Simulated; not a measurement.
A short molecular-dynamics run on Ga(NCMe)H3 (C₂H₆GaN).

```yaml
crystal:
  periodic: [false, false, false]
  atoms:
    - {symbol: Ga, position_ang: [-0.000747, 0.002186, -2.479011]}
    - {symbol: N, position_ang: [-0.005658, 0.003207, -0.356445]}
    - {symbol: C, position_ang: [-0.002466, 0.001392, 0.800978]}
    - {symbol: C, position_ang: [0.001374, -0.002335, 2.247741]}
    - {symbol: H, position_ang: [-1.031484, -0.036940, 2.625200]}
    - {symbol: H, position_ang: [0.490310, 0.908745, 2.623709]}
    - {symbol: H, position_ang: [0.548427, -0.881969, 2.618521]}
    - {symbol: H, position_ang: [1.558127, 0.003461, -2.687909]}
    - {symbol: H, position_ang: [-0.780305, 1.350433, -2.697898]}
    - {symbol: H, position_ang: [-0.777568, -1.348180, -2.694886]}
basis:
  gaussian: {orbitals: def2-SVP}
hamiltonian: {xc: {name: r2SCAN}, dispersion: d3bjatm}
md: {timestep: 1 fs, n_steps: 15, ensemble: nvt_nose_hoover, temperature: 500, initial_velocities: maxwell_boltzmann, seed: 683}
scf: {omitted_lower_state_checks: [starts]}
```

```sh
$ dft run in.yaml --threads 4 --pin off --events-out ev --progress --plain --max-ram 3916MiB
```

| step | time (fs) | potential energy (eV) | kinetic (eV) | T (K) | conserved (eV) |
| --- | --- | --- | --- | --- | --- |
| 0 | 0.0 | -56027.1712 | 0.5170 | 500 | -56026.6541 |
| 1 | 1.0 | -56027.1140 | 0.4647 | 449 | -56026.6493 |
| 2 | 2.0 | -56027.0072 | 0.3651 | 353 | -56026.6422 |
| 3 | 3.0 | -56026.9553 | 0.3146 | 304 | -56026.6407 |
| 4 | 4.0 | -56026.9816 | 0.3367 | 326 | -56026.6450 |
| 5 | 5.0 | -56027.0242 | 0.3749 | 363 | -56026.6494 |
| 6 | 6.0 | -56027.0149 | 0.3645 | 352 | -56026.6507 |
| 7 | 7.0 | -56026.9404 | 0.2950 | 285 | -56026.6458 |
| 8 | 8.0 | -56026.8794 | 0.2403 | 232 | -56026.6396 |
| 9 | 9.0 | -56026.9151 | 0.2714 | 262 | -56026.6443 |
| 10 | 10.0 | -56026.9827 | 0.3317 | 321 | -56026.6518 |
| 11 | 11.0 | -56026.9726 | 0.3229 | 312 | -56026.6508 |
| 12 | 12.0 | -56026.8939 | 0.2511 | 243 | -56026.6441 |
| 13 | 13.0 | -56026.8427 | 0.2037 | 197 | -56026.6405 |
| 14 | 14.0 | -56026.8719 | 0.2296 | 222 | -56026.6439 |
| 15 | 15.0 | -56026.9335 | 0.2868 | 277 | -56026.6487 |

Velocities are drawn at the set temperature; a run this short doesn't reach equilibrium.

Frames (Å, forces in eV/Å):

```xyz
10
time=0.0 fs
Ga   -0.001    0.002   -2.479    0.000    0.000    0.017
N    -0.006    0.003   -0.356    0.002    0.001   -0.003
C    -0.002    0.001    0.801   -0.002   -0.003   -0.005
C     0.001   -0.002    2.248    0.000    0.001   -0.001
H    -1.031   -0.037    2.625    0.004    0.000   -0.002
H     0.490    0.909    2.624   -0.002   -0.004   -0.002
H     0.548   -0.882    2.619   -0.002    0.004   -0.002
H     1.558    0.003   -2.688   -0.003    0.000   -0.002
H    -0.780    1.350   -2.698    0.002   -0.003   -0.001
H    -0.778   -1.348   -2.695    0.002    0.003   -0.001
10
time=1.0 fs
Ga   -0.001    0.004   -2.479    0.249   -0.214    0.034
N    -0.011   -0.007   -0.359    0.097    0.090    0.775
C     0.008    0.006    0.805   -0.236   -0.043   -0.992
C    -0.006   -0.004    2.246    1.602    1.224    0.018
H    -1.008   -0.055    2.617   -1.031   -0.044    0.349
H     0.488    0.955    2.627   -0.527   -1.135   -0.340
H     0.560   -0.876    2.592    0.104   -0.054    0.189
H     1.567   -0.016   -2.688   -0.121    0.007    0.019
H    -0.763    1.338   -2.714   -0.113    0.222   -0.019
H    -0.784   -1.341   -2.679   -0.024   -0.054   -0.033
10
time=2.0 fs
Ga   -0.001    0.005   -2.478    0.467   -0.421    0.054
N    -0.017   -0.017   -0.361    0.202    0.190    1.397
C     0.018    0.011    0.808   -0.476   -0.094   -1.791
C    -0.012   -0.005    2.245    2.663    1.931   -0.045
H    -0.995   -0.073    2.612   -1.746   -0.101    0.588
H     0.480    0.991    2.628   -0.789   -1.788   -0.485
H     0.573   -0.871    2.567    0.164   -0.062    0.345
H     1.575   -0.035   -2.688   -0.223    0.017    0.038
H    -0.746    1.327   -2.730   -0.216    0.429   -0.038
H    -0.791   -1.334   -2.663   -0.047   -0.101   -0.062
10
time=3.0 fs
Ga   -0.001    0.006   -2.478    0.619   -0.591    0.071
N    -0.022   -0.026   -0.361    0.305    0.293    1.753
C     0.027    0.016    0.809   -0.703   -0.154   -2.280
C    -0.015   -0.004    2.244    2.767    2.102    0.029
H    -0.998   -0.092    2.613   -1.667   -0.124    0.529
H     0.464    1.010    2.623   -0.829   -1.999   -0.469
H     0.587   -0.867    2.545    0.155   -0.004    0.453
H     1.581   -0.054   -2.687   -0.297    0.030    0.053
H    -0.732    1.321   -2.747   -0.285    0.578   -0.051
H    -0.798   -1.329   -2.647   -0.064   -0.131   -0.088
10
time=4.0 fs
Ga   -0.001    0.007   -2.477    0.680   -0.695    0.078
N    -0.027   -0.036   -0.361    0.392    0.387    1.786
C     0.036    0.020    0.809   -0.902   -0.217   -2.390
C    -0.017   -0.001    2.242    1.995    1.743    0.228
H    -1.017   -0.112    2.619   -0.849   -0.076    0.189
H     0.441    1.009    2.615   -0.679   -1.792   -0.311
H     0.603   -0.862    2.528    0.080    0.108    0.515
H     1.583   -0.073   -2.686   -0.338    0.044    0.064
H    -0.720    1.320   -2.764   -0.307    0.638   -0.049
H    -0.806   -1.324   -2.633   -0.072   -0.139   -0.110
10
time=5.0 fs
Ga   -0.001    0.008   -2.476    0.641   -0.720    0.070
N    -0.032   -0.045   -0.359    0.452    0.460    1.487
C     0.045    0.024    0.807   -1.055   -0.273   -2.102
C    -0.017    0.003    2.241    0.835    0.850    0.321
H    -1.044   -0.133    2.627    0.192    0.027   -0.232
H     0.411    0.992    2.603   -0.340   -1.115    0.003
H     0.619   -0.857    2.516   -0.037    0.241    0.539
H     1.583   -0.091   -2.684   -0.341    0.058    0.069
H    -0.712    1.325   -2.782   -0.275    0.594   -0.024
H    -0.815   -1.321   -2.619   -0.071   -0.122   -0.129
10
time=6.0 fs
Ga   -0.001    0.009   -2.476    0.511   -0.674    0.044
N    -0.036   -0.054   -0.357    0.479    0.504    0.893
C     0.052    0.029    0.803   -1.152   -0.309   -1.450
C    -0.016    0.008    2.240   -0.308   -0.530    0.112
H    -1.070   -0.153    2.633    1.020    0.138   -0.565
H     0.378    0.963    2.591    0.173    0.068    0.483
H     0.636   -0.849    2.509   -0.156    0.355    0.537
H     1.579   -0.109   -2.682   -0.307    0.072    0.069
H    -0.706    1.336   -2.799   -0.198    0.459    0.023
H    -0.824   -1.319   -2.607   -0.061   -0.083   -0.146
10
time=7.0 fs
Ga   -0.001    0.010   -2.475    0.312   -0.578    0.005
N    -0.041   -0.063   -0.353    0.471    0.517    0.087
C     0.059    0.033    0.798   -1.185   -0.313   -0.529
C    -0.015    0.012    2.239   -1.183   -2.068   -0.360
H    -1.086   -0.173    2.633    1.472    0.220   -0.746
H     0.347    0.936    2.584    0.728    1.498    1.031
H     0.650   -0.838    2.507   -0.237    0.407    0.522
H     1.573   -0.126   -2.679   -0.237    0.083    0.063
H    -0.701    1.351   -2.817   -0.095    0.264    0.087
H    -0.834   -1.318   -2.596   -0.045   -0.029   -0.160
10
time=8.0 fs
Ga    0.000    0.011   -2.475    0.073   -0.462   -0.040
N    -0.045   -0.071   -0.350    0.435    0.504   -0.796
C     0.065    0.036    0.793   -1.160   -0.286    0.496
C    -0.016    0.014    2.238   -1.489   -2.914   -0.773
H    -1.087   -0.190    2.626    1.528    0.245   -0.773
H     0.322    0.923    2.587    1.012    2.375    1.344
H     0.663   -0.823    2.510   -0.252    0.370    0.501
H     1.564   -0.143   -2.675   -0.138    0.090    0.054
H    -0.698    1.369   -2.834    0.015    0.047    0.159
H    -0.844   -1.317   -2.587   -0.025    0.033   -0.173
10
time=9.0 fs
Ga    0.000    0.011   -2.474   -0.174   -0.350   -0.084
N    -0.048   -0.079   -0.347    0.387    0.482   -1.580
C     0.069    0.040    0.788   -1.092   -0.244    1.417
C    -0.017    0.015    2.236   -1.009   -2.334   -0.797
H    -1.074   -0.205    2.612    1.184    0.195   -0.648
H     0.308    0.932    2.602    0.804    1.980    1.129
H     0.673   -0.804    2.517   -0.192    0.243    0.479
H     1.554   -0.158   -2.671   -0.018    0.092    0.040
H    -0.695    1.387   -2.849    0.114   -0.158    0.229
H    -0.855   -1.316   -2.579   -0.004    0.094   -0.185
10
time=10.0 fs
Ga    0.000    0.012   -2.474   -0.403   -0.257   -0.122
N    -0.051   -0.086   -0.346    0.350    0.473   -2.085
C     0.073    0.043    0.784   -1.004   -0.216    2.028
C    -0.020    0.013    2.234    0.092   -0.721   -0.514
H    -1.050   -0.218    2.591    0.439    0.057   -0.375
H     0.301    0.960    2.629    0.294    0.685    0.502
H     0.681   -0.783    2.530   -0.081    0.069    0.450
H     1.543   -0.173   -2.666    0.108    0.090    0.025
H    -0.690    1.404   -2.862    0.191   -0.326    0.288
H    -0.865   -1.314   -2.573    0.014    0.146   -0.197
10
time=11.0 fs
Ga    0.001    0.013   -2.473   -0.588   -0.192   -0.152
N    -0.054   -0.094   -0.345    0.342    0.499   -2.185
C     0.076    0.046    0.782   -0.919   -0.225    2.188
C    -0.022    0.011    2.231    1.430    0.951   -0.224
H    -1.021   -0.231    2.567   -0.601   -0.159    0.005
H     0.296    0.995    2.660   -0.189   -0.608   -0.168
H     0.688   -0.761    2.546    0.032   -0.091    0.400
H     1.534   -0.187   -2.661    0.224    0.084    0.010
H    -0.684    1.417   -2.872    0.242   -0.444    0.333
H    -0.875   -1.311   -2.569    0.027    0.184   -0.207
10
time=12.0 fs
Ga    0.001    0.013   -2.473   -0.708   -0.160   -0.174
N    -0.057   -0.101   -0.347    0.372    0.568   -1.854
C     0.078    0.049    0.781   -0.847   -0.283    1.864
C    -0.023    0.009    2.228    2.537    2.107    0.019
H    -0.998   -0.245    2.543   -1.558   -0.379    0.355
H     0.290    1.024    2.690   -0.503   -1.444   -0.664
H     0.696   -0.740    2.567    0.096   -0.186    0.313
H     1.527   -0.200   -2.657    0.311    0.077   -0.002
H    -0.675    1.427   -2.879    0.265   -0.504    0.360
H    -0.886   -1.306   -2.567    0.034    0.203   -0.216
10
time=13.0 fs
Ga    0.001    0.014   -2.472   -0.749   -0.166   -0.185
N    -0.060   -0.107   -0.349    0.436    0.679   -1.183
C     0.080    0.051    0.782   -0.788   -0.386    1.146
C    -0.022    0.010    2.225    2.871    2.553    0.367
H    -0.991   -0.262    2.522   -1.853   -0.455    0.489
H     0.279    1.040    2.713   -0.648   -1.789   -0.949
H     0.705   -0.721    2.590    0.083   -0.206    0.183
H     1.522   -0.212   -2.652    0.355    0.070   -0.010
H    -0.664    1.431   -2.883    0.260   -0.503    0.367
H    -0.896   -1.298   -2.567    0.033    0.203   -0.225
10
time=14.0 fs
Ga    0.001    0.015   -2.472   -0.704   -0.212   -0.186
N    -0.062   -0.113   -0.353    0.516    0.812   -0.338
C     0.081    0.054    0.784   -0.739   -0.514    0.218
C    -0.019    0.012    2.222    2.240    2.275    0.852
H    -1.000   -0.284    2.506   -1.261   -0.294    0.360
H     0.262    1.038    2.727   -0.656   -1.706   -1.032
H     0.714   -0.704    2.616    0.000   -0.169    0.014
H     1.522   -0.223   -2.647    0.349    0.067   -0.013
H    -0.650    1.431   -2.883    0.229   -0.441    0.356
H    -0.905   -1.289   -2.570    0.026    0.183   -0.231
10
time=15.0 fs
Ga    0.001    0.015   -2.472   -0.579   -0.302   -0.174
N    -0.064   -0.119   -0.356    0.593    0.942    0.500
C     0.081    0.056    0.786   -0.691   -0.641   -0.703
C    -0.014    0.016    2.220    1.057    1.395    1.250
H    -1.022   -0.309    2.493   -0.199    0.023    0.119
H     0.239    1.020    2.732   -0.545   -1.200   -0.898
H     0.724   -0.689    2.641   -0.117   -0.111   -0.172
H     1.524   -0.234   -2.642    0.293    0.068   -0.010
H    -0.634    1.427   -2.880    0.173   -0.319    0.325
H    -0.914   -1.278   -2.574    0.012    0.146   -0.236
```

Run time 19 s (4 threads of AMD EPYC 7B13 on a shared host).
